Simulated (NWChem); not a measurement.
```json
[
 {"": "A", "SMILES": "[NH]=[Cr]([OH])(=[S])[SH]", "formula": "CrNH3S2O", "geometry optimised at": "B3LYP/6-31G* (spherical d)"},
 {"": "B", "SMILES": "[OH][Sc]([OH])[OH]", "formula": "ScH3O3", "geometry optimised at": "PBE0/def2-SVP"},
 {"": "C", "SMILES": "CB[SiH3]", "formula": "CH7BSi", "geometry optimised at": "PBE-D3(BJ)/def2-SVP"},
 {"": "D", "SMILES": "[AlH]([S]C)[CH3]", "formula": "C2H7AlS", "geometry optimised at": "B3LYP/6-31G* (spherical d)"}
]
```

Q: Rank by dipole moment, lowest first, as NWChem gives it at PBE0/cc-pVTZ. Flexible species stand in one conformer each, which need not be the lowest.

A: B (0.01 D), D (0.98 D), C (1.28 D), A (3.36 D)
